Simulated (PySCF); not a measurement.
Compound: Cu(PH3)(OMe), CH6CuOP (singlet state).
Cartesian coordinates in Å at the PBE0-D3(BJ)/def2-SVP level; atoms count from 1:
```xyz
10
CH6CuOP angstrom
Cu     0.0197   -0.4791    0.2492
P      0.0592   -0.6433    2.3912
H      0.9698    0.1604    3.1267
H      0.3566   -1.8859    3.0110
H     -1.1098   -0.3337    3.1362
O     -0.0114   -0.4403   -1.5310
C     -0.0339    0.6351   -2.3803
H     -0.9531    1.2638   -2.3014
H      0.0067    0.3048   -3.4416
H      0.8209    1.3414   -2.2555
```

Level of theory: TDDFT CAM-B3LYP/def2-SVPD, vertical, gas phase, core orbitals frozen in the response in PySCF.

Transition dipole moments from the ground state, in atomic units and in the frame of the coordinates above (overall signs are arbitrary), for the states with f of 0.002 or more among the lowest 8:

```tsv
state	E (eV)	μx	μy	μz
S2	4.459	0.006	-0.345	0.177
S3	4.548	-0.309	-0.009	0.029
S4	4.670	0.279	-0.004	0.005
S5	4.698	0.015	0.085	0.613
S6	5.003	-0.001	-0.077	-0.677
S7	5.568	-0.367	0.015	-0.011
S8	5.629	-0.037	0.434	-0.754
```

Problem. Work out the oscillator strengths.

Solution. f = (2/3) ΔE |μ|² with ΔE in hartree (27.2114 eV).

```csv
state,|μ|² (au),|μ| (D),f
S2,0.151,0.99,0.016
S3,0.096,0.79,0.011
S4,0.078,0.71,0.009
S5,0.383,1.57,0.044
S6,0.464,1.73,0.057
S7,0.135,0.93,0.018
S8,0.759,2.21,0.105
```

Problem. What angle do the transition dipoles of S5 and S6 make?

Solution. |cos θ| = |μa·μb| / (|μa| |μb|) = 1.00, so θ ≈ 2° (taken between 0 and 90°, since the signs are arbitrary).

Problem. How is the summed strength of these states shared among x, y and z?

Solution. (2/3) Σ ΔE μα² gives 0.038 for x, 0.041 for y and 0.181 for z, 0.260 in all.

Problem. What peak molar absorption coefficient would the strongest computed level give as a lone Gaussian band 0.5 eV wide at half height?

Solution. ε(max) = 2.175×10⁸ f / FWHM, with the width in cm⁻¹. S8: 2.175×10⁸ × 0.1047 / 4033 ≈ 5600 L mol⁻¹ cm⁻¹.

The run took 35 s wall (grids of density and orbitals included) on an Arm Neoverse V1 with one thread, on a shared host, and the process peaked at 0.83 GiB of memory.
